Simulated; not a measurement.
Species: Po XXVI. Configuration: [Kr] 4d10 4f13 (the NIST ground configuration).

Calculated with a radial shooting solver on a logarithmic mesh with Libxc functionals: scalar-relativistic Kohn-Sham, PBEsol, spin-polarised, spherical densities, finite nucleus; open shells are filled with parallel spins first (spin-orbit coupling, left out, can overturn this in heavy ions); Fermi nuclear charge, rms radius 5.5628 fm.

Energy parts (hartree):
part                       energy
total                 -21912.3186
kinetic                24950.4231
electron-nucleus      -53333.5174
Hartree                 6842.2548
exchange-correlation    -371.4792

Orbitals (lengths in bohr, moments of r in powers of bohr; r(max) is where P^2 peaks):
[
 {"orbital": "1s up", "occ.": "1", "eigenvalue (hartree)": "-3449.836", "r(max)": "0.009484", "<r^2>": "0.0003358"},
 {"orbital": "1s down", "occ.": "1", "eigenvalue (hartree)": "-3449.837", "r(max)": "0.009484", "<r^2>": "0.0003358"},
 {"orbital": "2s up", "occ.": "1", "eigenvalue (hartree)": "-643.2652", "r(max)": "0.05526", "<r^2>": "0.005074"},
 {"orbital": "2s down", "occ.": "1", "eigenvalue (hartree)": "-643.2636", "r(max)": "0.05526", "<r^2>": "0.005074"},
 {"orbital": "2p up", "occ.": "3", "eigenvalue (hartree)": "-552.7533", "r(max)": "0.04622", "<r^2>": "0.004356"},
 {"orbital": "2p down", "occ.": "3", "eigenvalue (hartree)": "-552.7519", "r(max)": "0.04622", "<r^2>": "0.004356"},
 {"orbital": "3s up", "occ.": "1", "eigenvalue (hartree)": "-174.6243", "r(max)": "0.1558", "<r^2>": "0.03252"},
 {"orbital": "3s down", "occ.": "1", "eigenvalue (hartree)": "-174.5872", "r(max)": "0.1558", "<r^2>": "0.03252"},
 {"orbital": "3p up", "occ.": "3", "eigenvalue (hartree)": "-148.8248", "r(max)": "0.1564", "<r^2>": "0.03386"},
 {"orbital": "3p down", "occ.": "3", "eigenvalue (hartree)": "-148.7866", "r(max)": "0.1563", "<r^2>": "0.03385"},
 {"orbital": "3d up", "occ.": "5", "eigenvalue (hartree)": "-123.3042", "r(max)": "0.1273", "<r^2>": "0.02802"},
 {"orbital": "3d down", "occ.": "5", "eigenvalue (hartree)": "-123.2746", "r(max)": "0.1273", "<r^2>": "0.02801"},
 {"orbital": "4s up", "occ.": "1", "eigenvalue (hartree)": "-58.68294", "r(max)": "0.3479", "<r^2>": "0.1513"},
 {"orbital": "4s down", "occ.": "1", "eigenvalue (hartree)": "-58.62584", "r(max)": "0.3479", "<r^2>": "0.1514"},
 {"orbital": "4p up", "occ.": "3", "eigenvalue (hartree)": "-50.10946", "r(max)": "0.3671", "<r^2>": "0.1719"},
 {"orbital": "4p down", "occ.": "3", "eigenvalue (hartree)": "-50.05518", "r(max)": "0.3671", "<r^2>": "0.1719"},
 {"orbital": "4d up", "occ.": "5", "eigenvalue (hartree)": "-40.45228", "r(max)": "0.3704", "<r^2>": "0.1865"},
 {"orbital": "4d down", "occ.": "5", "eigenvalue (hartree)": "-40.39893", "r(max)": "0.3705", "<r^2>": "0.1866"},
 {"orbital": "4f up", "occ.": "7", "eigenvalue (hartree)": "-29.88112", "r(max)": "0.3255", "<r^2>": "0.1869"},
 {"orbital": "4f down", "occ.": "6", "eigenvalue (hartree)": "-29.82319", "r(max)": "0.3257", "<r^2>": "0.1872"},
 {"orbital": "5s up", "occ.": "0", "eigenvalue (hartree)": "-27.31848", "r(max)": "0.7029", "<r^2>": "0.5707"},
 {"orbital": "5s down", "occ.": "0", "eigenvalue (hartree)": "-27.29024", "r(max)": "0.7033", "<r^2>": "0.5714"},
 {"orbital": "5p up", "occ.": "0", "eigenvalue (hartree)": "-24.22492", "r(max)": "0.7575", "<r^2>": "0.6612"},
 {"orbital": "5p down", "occ.": "0", "eigenvalue (hartree)": "-24.20042", "r(max)": "0.7580", "<r^2>": "0.6621"}
]

The highest occupied level is 4f down at -811.53 eV. For comparison, the ionisation energy in NIST's Atomic Spectra Database is 800 eV (theoretical). In exact Kohn-Sham theory the highest level is minus the ionisation energy; the functional's error, spin-orbit coupling or QED terms that a run lacks, the filling of open shells and the uncertainty of a tabulated value can all part the two. Summed over all electrons, <r^2> = 6.217 bohr^2, which gives a Langevin (diamagnetic) susceptibility term of -4.92 x 10^-6 cm^3/mol. The density falls to 0.001 e/bohr^3 at r = 1.30 bohr. The electron density at the nucleus is 3.478e+06 e/bohr^3 (large components only). The spin density at the nucleus is -9.54 e/bohr^3 (1s 0.02, 2s -1.91, 3s -15.81, 4s 8.16).

Cost: the run behind this took 0.23 s of wall time on one thread (processor not recorded).
